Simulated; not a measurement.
Reactions of `CN(C)B[SiH3]`.

Calculated with an electronic-structure code (gas phase, PBE0-D4/def2-TZVP geometries, no zero-point term in ΔE). CCSD(T)/CBS adds triple-zeta CCSD(T) − MP2 to the extrapolated MP2 energy (def2 sets, frozen cores). This one scheme is used for every species. Double bonds are as drawn, so ΔE can hold a change between cis and trans. DFT in def2-TZVPP. For As outer-core shells are correlated without core-valence functions, which leaves a few kJ/mol of doubt a bond. Scalar relativity is left out up to krypton. Each species was taken in one conformer, which may not be the lowest.

| reaction | r2SCAN-D4 (kcal/mol) | ωB97X-V (kcal/mol) | PBE0-D4 (kcal/mol) |
| --- | --- | --- | --- |
| `CN(C)B[SiH3]` + `CN([SiH3])[SiH](O)O` → `CN([SiH3])B[SiH3]` + `CN(C)[SiH](O)O` | 5.9 | 5.3 | 5.6 |
| `CN(C)B[SiH3]` + `N[AsH]O` → `O[AsH][SiH3]` + `CN(C)BN` | -28.9 | -27.8 | -29.0 |
| `CN(C)B[SiH3]` + `C/C=[CH]/[AlH2]` → `[AlH2]/[CH]=C/B[SiH3]` + `CN(C)C` | 43.0 | 41.7 | 42.8 |
| `CN(C)B[SiH3]` + `C/N=C/S` → `[SiH3]/N=C\S` + `CBN(C)C` | -28.1 | -26.2 | -25.8 |
| `CN(C)B[SiH3]` + `N[Si](N)(N)Cl` → `N[Si](N)([SiH3])Cl` + `CN(C)BN` | -7.8 | -7.3 | -8.5 |
| `CN(C)B[SiH3]` + `COB(N)S` → `NB(S)O[SiH3]` + `CBN(C)C` | -46.7 | -46.3 | -44.6 |
| `CN(C)B[SiH3]` + `N=C(N)O` → `C/N=C(\N)O` + `CNB[SiH3]` | -2.0 | -2.1 | -2.1 |
| `CN(C)B[SiH3]` + `CO[SiH](C)C` → `CBN(C)C` + `CO[SiH](C)[SiH3]` | -0.4 | -0.6 | -1.2 |
| `CN(C)B[SiH3]` + `[NH2][Al]([NH2])[OH]` → `[NH2][Al]([NH2])[O][SiH3]` + `BN(C)C` | -30.3 | -31.1 | -27.9 |
| `CN(C)B[SiH3]` + `BC(=C)S` → `BC(=C)SC` + `CNB[SiH3]` | -4.8 | -4.1 | -4.6 |

Give the CCSD(T)/CBS values in the same order. (Best estimate.)

The program gave: 5.9, -27.9, 42.2, -27.3, -6.4, -48.1, -1.4, -0.1, -31.1, -4.1 kcal/mol.

Largest T1 diagnostic: 0.015, for `[SiH3]/N=C\S`.

Wall times of runs on species here (7 to 15 atoms): PBE0-D4/def2-TZVPP single point (27 runs), 1.4 to 6.5 s each on 2 to 4 threads, plus one NVIDIA H100 GPU for 3 of the runs; PBE0-D4/def2-TZVP vibrational analysis (20 runs), 53 s to 5 min each on 2 to 4 threads, plus one NVIDIA H100 GPU for 2 of the runs. They ran on various AMD EPYC, Arm Neoverse and Intel Xeon processors (where recorded). Some hosts and some GPUs were shared, and the program was a development build.
